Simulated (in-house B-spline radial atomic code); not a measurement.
What moves the levels of Og II (Og+) ([Rn] 5f14 6d10 7s2 7p5)? Level of theory: Dirac-Hartree-Fock, average of configuration, Fermi nucleus of rms radius 6.13519 fm; calculated with a radial B-spline atomic code at the basis-set limit.

Baseline run (computed): total energy -54806.0050 hartree, 1s1/2 at -8185.568 hartree, 7p3/2 at -15.984 eV with <r> = 2.757 bohr.

Scaling the speed of light c (a factor of 100 is close to the non-relativistic limit):

| c/c0 | ΔE (hartree) | 7p3/2 level (eV) | 7p3/2 <r> (bohr) |
| --- | --- | --- | --- |
| 0.95 | -1726.9 | -15.578 | 2.787 |
| 0.98 | -622.1 | -15.8324 | 2.768 |
| 1.02 | 549.45 | -16.1226 | 2.748 |
| 3 | 7877.7 | -18.0577 | 2.694 |
| 100 | 8485.4 | -18.2021 | 2.695 |

Changing the nucleus:

| nucleus | ΔE (eV) |
| --- | --- |
| Gaussian nucleus of rms radius 6.13519 fm | -102 |
| uniform spherical nucleus of rms radius 6.13519 fm | 18 |
| Gaussian nucleus of rms radius 0.01 fm | -9600 |
| Fermi nucleus of rms radius 6.0125 fm | -188 |
| Fermi nucleus of rms radius 6.2579 fm | 188 |

A larger nucleus binds the electrons less, roughly as the density at the nucleus times the change of the nuclear <r²>. At equal rms radius the shape enters only through higher moments. A radius of 0.01 fm is nearly a point.

Problem. The nuclear charge is raised by 0.1. What does the Hellmann-Feynman theorem predict for the energy, and what is found?

Solution. dE/dZ ≈ -Σ<1/r>, which is -1329.91 at the start and -1332.82 at the end; their mean times 0.1 is -133.14 hartree, and the two runs differ by -132.98 hartree. The gap comes from the finite nucleus, inside which the potential is weaker than 1/r.

Run times: 12 timed runs behind this took 1.5 to 4 s of wall time each (median 2.3 s), on one thread (processor not recorded).
